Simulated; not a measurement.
Ionisation ladder of curium, from Cm22+ to Cm43+. Each ion is in the ground configuration listed by NIST, and IE = E(next ion) - E(this ion). Method: scalar-relativistic Kohn-Sham, PBE, spin-polarised, spherical densities, finite nucleus; open shells are filled with parallel spins first (spin-orbit coupling, left out, can overturn this in heavy ions); Fermi nuclear charge, rms radius 5.8153 fm; computed with a radial shooting solver on a logarithmic mesh with Libxc functionals.

| species | configuration | E (hartree) | IE, Delta-SCF (eV) | IE, NIST (eV) | kind | error (eV) |
|---|---|---|---|---|---|---|
| Cm22+ | [Xe] 4f14 5d6 | -31028.8269 | 584.02 | 580 | theory | +4.0 |
| Cm23+ | [Xe] 4f14 5d5 | -31007.3647 | 622.63 | 611 | theory | +11.6 |
| Cm24+ | [Xe] 4f14 5d4 | -30984.4835 | 653.83 | 657 | theory | -3.2 |
| Cm25+ | [Xe] 4f14 5d3 | -30960.4557 | 685.30 | 689 | theory | -3.7 |
| Cm26+ | [Xe] 4f14 5d2 | -30935.2715 | 716.99 | 723 | theory | -6.0 |
| Cm27+ | [Xe] 4f14 5d1 | -30908.9226 | 748.86 | 755 | theory | -6.1 |
| Cm28+ | [Xe] 4f14 | -30881.4026 | 928.03 | 910 | theory | +18.0 |
| Cm29+ | [Kr] 4d10 4f14 5s2 5p5 | -30847.2983 | 962.67 | 950 | theory | +12.7 |
| Cm30+ | [Kr] 4d10 4f14 5s2 5p4 | -30811.9210 | 997.30 | 990 | theory | +7.3 |
| Cm31+ | [Kr] 4d10 4f14 5s2 5p3 | -30775.2710 | 1040.5 | 1030 | theory | +10.5 |
| Cm32+ | [Kr] 4d10 4f14 5s2 5p2 | -30737.0324 | 1076.1 | 1140 | theory | -63.9 |
| Cm33+ | [Kr] 4d10 4f14 5s2 5p1 | -30697.4851 | 1111.7 | 1180 | theory | -68.3 |
| Cm34+ | [Kr] 4d10 4f14 5s2 | -30656.6302 | 1300.0 | 1300 | theory | 0.0 |
| Cm35+ | [Kr] 4d10 4f14 5s1 | -30608.8558 | 1342.2 | 1340 | theory | +2.2 |
| Cm36+ | [Kr] 4d10 4f14 | -30559.5294 | 1592.8 | 1480 | theory | +112.8 |
| Cm37+ | [Kr] 4d10 4f13 | -30500.9959 | 1661.4 | 1560 | theory | +101.4 |
| Cm38+ | [Kr] 4d10 4f12 | -30439.9414 | 1731.0 | 1650 | theory | +81.0 |
| Cm39+ | [Kr] 4d10 4f11 | -30376.3297 | 1801.5 | 1730 | theory | +71.5 |
| Cm40+ | [Kr] 4d10 4f10 | -30310.1258 | 1873.0 | 1810 | theory | +63.0 |
| Cm41+ | [Kr] 4d10 4f9 | -30241.2954 | 1945.4 | 1890 | theory | +55.4 |
| Cm42+ | [Kr] 4d10 4f8 | -30169.8050 | 2018.6 | 1980 | theory | +38.6 |
| Cm43+ | [Kr] 4d10 4f7 | -30095.6223 | 2111.0 | 2060 | theory | +51.0 |

Reference values: NIST Atomic Spectra Database (exp. = measured, semi-emp. = semi-empirical, theory = theoretical value adopted there). The ionisation energy per charge of the ion left behind rises most, in proportion, at Cm28+ ([Xe] 4f14), from 26.745 to 32.001 eV. Open shells are spherical and high-spin; term and fine-structure splittings are not resolved. Spin-orbit splitting is averaged out at the scalar-relativistic level.

Time and hardware: 23 timed runs behind this took 0.19 to 0.27 s of wall time each (median 0.23 s), on one thread (processor not recorded).
